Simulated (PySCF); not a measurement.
C2H7BFNS, SMILES CN(C)B(F)S. Atoms are numbered in the order given.

```xyz
13

B      0.3060     0.1321    -0.4283
F      1.2012    -0.2763    -1.3400
N     -0.1242    -0.7780     0.5511
C     -0.9947    -0.4696     1.6546
C      0.2746    -2.1667     0.4859
H     -2.0083    -0.8896     1.5169
H     -0.5890    -0.8869     2.5926
H     -1.0833     0.6150     1.7960
H      0.8226    -2.4653     1.3974
H     -0.6049    -2.8289     0.3926
H      0.9264    -2.3339    -0.3794
S     -0.2109     1.8759    -0.6285
H     -1.2395     1.8649     0.2404
```
Charge 0, spin multiplicity 1.

Geometry: PBE0-D3(BJ)/def2-SVP. The structure was generated by enumeration, and PubChem lists no compound with its InChIKey, so it may never have been made. The values are those of a single conformer.

Computed with PySCF with B3LYP/def2-TZVP.

ESP charges are fitted to the potential on shells at 1.4 to 2.0 van der Waals radii. Atomic charges (e):

| atom | Löwdin | ESP fit | meta-Löwdin |
|---|---|---|---|
| B1 | -1.15 | 0.13 | 0.31 |
| F2 | 0.30 | -0.15 | -0.32 |
| N3 | 0.19 | 0.15 | -0.19 |
| C4 | -0.28 | -0.53 | -0.21 |
| C5 | -0.27 | -0.32 | -0.22 |
| H6 | 0.11 | 0.15 | 0.10 |
| H7 | 0.12 | 0.16 | 0.11 |
| H8 | 0.12 | 0.16 | 0.11 |
| H9 | 0.11 | 0.11 | 0.10 |
| H10 | 0.11 | 0.11 | 0.10 |
| H11 | 0.13 | 0.11 | 0.13 |
| S12 | 0.44 | -0.26 | -0.11 |
| H13 | 0.06 | 0.17 | 0.09 |

Computed Mayer and Wiberg (Löwdin basis) orders of the bonds:
```
bond     Mayer  Wiberg
-------  -----  ------
B1–F2     1.10    2.00
B1–N3     1.36    1.60
N3–C4     0.93    1.26
N3–C5     0.91    1.24
C4–H6     0.96    0.92
C4–H7     0.97    0.91
C4–H8     0.97    0.90
C5–H9     0.97    0.91
C5–H10    0.96    0.91
C5–H11    0.98    0.90
B1–S12    1.23    1.84
S12–H13   0.95    0.97
```
